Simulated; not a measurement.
A nucleus of charge 104.4 with 103 electrons, configuration [Rn] 5f14 6d1 7s2.

Method: scalar-relativistic Kohn-Sham, PBE, spin-polarised, spherical densities, finite nucleus; open shells are filled with parallel spins first (spin-orbit coupling, left out, can overturn this in heavy ions); Fermi nuclear charge, rms radius 5.95 fm (estimated from 0.836 A^(1/3) + 0.57 fm); computed with a radial shooting solver on a logarithmic mesh with Libxc functionals.

Energy parts (Ry):
| part | energy |
|---|---|
| total | -77706.4807 |
| kinetic | 97431.1193 |
| electron-nucleus | -202167.9464 |
| Hartree | 28223.3245 |
| exchange-correlation | -1192.9780 |

Orbitals (lengths in bohr, moments of r in powers of bohr; <r^-3> diverges for s and p1/2; r(90%) holds 90 % of the orbital's charge):
| orbital | occ. | eigenvalue (Ry) | r(90%) | <r^-3> | <1/r> | <r> |
|---|---|---|---|---|---|---|
| 1s down | 1 | -11704.01 | 0.0210 | - | 157.6 | 0.01116 |
| 1s up | 1 | -11704.01 | 0.0210 | - | 157.6 | 0.01116 |
| 2s up | 1 | -2304.683 | 0.0737 | - | 37.24 | 0.04681 |
| 2s down | 1 | -2304.681 | 0.0737 | - | 37.24 | 0.04681 |
| 2p up | 3 | -1812.469 | 0.0748 | 83120 | 28.50 | 0.04554 |
| 2p down | 3 | -1812.468 | 0.0748 | 83120 | 28.50 | 0.04554 |
| 3s up | 1 | -605.3582 | 0.179 | - | 13.50 | 0.1214 |
| 3s down | 1 | -605.3580 | 0.179 | - | 13.50 | 0.1214 |
| 3p up | 3 | -472.4336 | 0.193 | 21220 | 11.11 | 0.1288 |
| 3p down | 3 | -472.4334 | 0.193 | 21220 | 11.11 | 0.1288 |
| 3d up | 5 | -379.2020 | 0.183 | 2057 | 10.12 | 0.1181 |
| 3d down | 5 | -379.2013 | 0.183 | 2057 | 10.12 | 0.1181 |
| 4s up | 1 | -166.0424 | 0.371 | - | 5.920 | 0.2598 |
| 4s down | 1 | -166.0414 | 0.371 | - | 5.920 | 0.2598 |
| 4p up | 3 | -122.8739 | 0.412 | 5956 | 4.994 | 0.2859 |
| 4p down | 3 | -122.8731 | 0.412 | 5956 | 4.994 | 0.2859 |
| 4d up | 5 | -87.33618 | 0.435 | 538.9 | 4.493 | 0.2952 |
| 4d down | 5 | -87.33516 | 0.435 | 538.9 | 4.493 | 0.2952 |
| 4f up | 7 | -52.43943 | 0.433 | 125.5 | 4.149 | 0.2832 |
| 4f down | 7 | -52.43853 | 0.433 | 125.5 | 4.149 | 0.2832 |
| 5s up | 1 | -40.19787 | 0.734 | - | 2.767 | 0.5214 |
| 5s down | 1 | -40.19562 | 0.734 | - | 2.767 | 0.5214 |
| 5p up | 3 | -26.16703 | 0.845 | 1596 | 2.319 | 0.5956 |
| 5p down | 3 | -26.16529 | 0.845 | 1595 | 2.319 | 0.5956 |
| 5d up | 5 | -13.72612 | 0.989 | 123.1 | 1.958 | 0.6827 |
| 5d down | 5 | -13.72450 | 0.989 | 123.1 | 1.958 | 0.6827 |
| 6s up | 1 | -6.79765 | 1.60 | - | 1.186 | 1.128 |
| 6s down | 1 | -6.78242 | 1.60 | - | 1.188 | 1.126 |
| 6p up | 3 | -3.48497 | 2.07 | 251.9 | 0.9045 | 1.432 |
| 6p down | 3 | -3.45291 | 2.06 | 254.3 | 0.9078 | 1.428 |
| 5f up | 7 | -2.38833 | 1.44 | 17.01 | 1.431 | 0.9222 |
| 5f down | 7 | -2.38007 | 1.44 | 17.08 | 1.434 | 0.9194 |
| 7s up | 1 | -1.18799 | 4.14 | - | 0.4354 | 2.882 |
| 7s down | 1 | -1.14626 | 4.19 | - | 0.4311 | 2.908 |
| 6d up | 1 | -1.00193 | 3.49 | 8.465 | 0.5559 | 2.285 |
| 6d down | 0 | -0.95572 | 3.53 | 8.461 | 0.5543 | 2.300 |

The highest occupied level is 6d up at -13.632 eV. The spin density at the nucleus is -4.61 e/bohr^3 (1s 0.01, 2s -1.02, 3s 0.44, 4s 0.52, 5s 0.46, 6s -24.76, 7s 19.74). The electron density at the nucleus is 2.024e+07 e/bohr^3 (large components only). The density falls to 0.001 e/bohr^3 at r = 4.41 bohr. Summed over all electrons, <r^2> = 67.31 bohr^2, which gives a Langevin (diamagnetic) susceptibility term of -53.3 x 10^-6 cm^3/mol. Spin moment in Bohr magnetons: 1.

Run time: the calculation behind this took 0.48 s (wall time) on one thread (processor not recorded).
